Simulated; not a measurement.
Results of a calculation; reference values are marked as such.
The hafnium ion Hf4+, configuration [Xe] 4f14.

Code: a radial shooting solver on a logarithmic mesh with Libxc functionals. Model: non-relativistic Kohn-Sham, r2SCAN, spin-unpolarised, spherical densities, point nucleus; meta-GGA in the generalised Kohn-Sham scheme; relativity is left out, which matters for an element this heavy.

Energy parts (eV):
| part | energy |
|---|---|
| total | -389739.79 |
| kinetic | 389637.22 |
| electron-nucleus | -925356.42 |
| Hartree | 153938.70 |
| exchange-correlation | -7959.30 |

Orbitals (lengths in bohr, moments of r in powers of bohr; r(90%) holds 90 % of the orbital's charge):
orbital  occ.  eigenvalue (eV)  r(90%)
1s          2        -60318.47  0.0374
2s          2        -9906.665   0.136
2p          6        -9479.730   0.122
3s          2        -2276.858   0.330
3p          6        -2080.580   0.323
3d         10        -1715.639   0.295
4s          2        -482.9612   0.728
4p          6        -401.3025   0.750
4d         10        -253.5851   0.806
5s          2         -97.4577    1.75
5p          6         -74.2703    1.95
4f         14         -64.5777    1.08

The highest occupied level is 4f at -64.578 eV. Summed over all electrons, <r^2> = 29.60 bohr^2, which gives a Langevin (diamagnetic) susceptibility term of -23.4 x 10^-6 cm^3/mol. Virial ratio -V/T = 2.00026. The density falls to 0.001 e/bohr^3 at r = 2.91 bohr. The electron density at the nucleus is 2.669e+05 e/bohr^3.

Run on one thread of a shared host, so times are rough (AMD EPYC 7R43 64-Core Processor): 0.1 s of CPU time, 0.1 s wall, 13 iterations on 2476 mesh points.
